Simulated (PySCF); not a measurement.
Lowest triplet excitation (TDA) (eV) of eight silicon and germanium compounds: TDA-PBE beside TDA-CAM-B3LYP, computed with PySCF for isolated molecules in the bases named; differences from unrounded values. The eight are the first of their class met in an unordered collection, after screening for sound electronic states; none was chosen by its value. Each molecule has one DFT geometry for both levels.

```tsv
molecule	basis	TDA-CAM-B3LYP	TDA-PBE	difference
C3H9NOSi, SMILES C(=C\[Si@H](O)N)/C	def2-SVPD	4.22	4.29	0.07
CH7ClOSi3, SMILES Cl[Si@@H]1OC[SiH2][SiH2]1	def2-SVPD	5.17	4.60	-0.57
FH7OSi3, SMILES O[SiH2][Si@H](F)[SiH3]	def2-SVPD	4.88	4.33	-0.55
F₂H₅NSi₂, SMILES F[SiH](F)[SiH2]N	def2-SVPD	5.02	4.31	-0.71
Ge(H)(Cl)2(vinyl) (C2H4Cl2Ge), SMILES C=[CH][GeH]([Cl])[Cl]	def2-SVPD	4.21	4.29	0.08
C3H9NSi, SMILES [SiH3][C@H]1CCN1	def2-SVPD	5.62	4.79	-0.84
Se(NH2)(OSiH3) (H₅NOSeSi), SMILES N[Se]O[SiH3]	def2-SVPD	3.21	3.04	-0.17
C₃H₄FNSi, SMILES F[SiH2]/C=C\C#N	def2-SVPD	3.57	3.57	0.00
```

TDA-PBE lies below TDA-CAM-B3LYP in 5 and above it in 2 of the eight; the mean signed difference is -0.34 and the largest -0.84 eV.
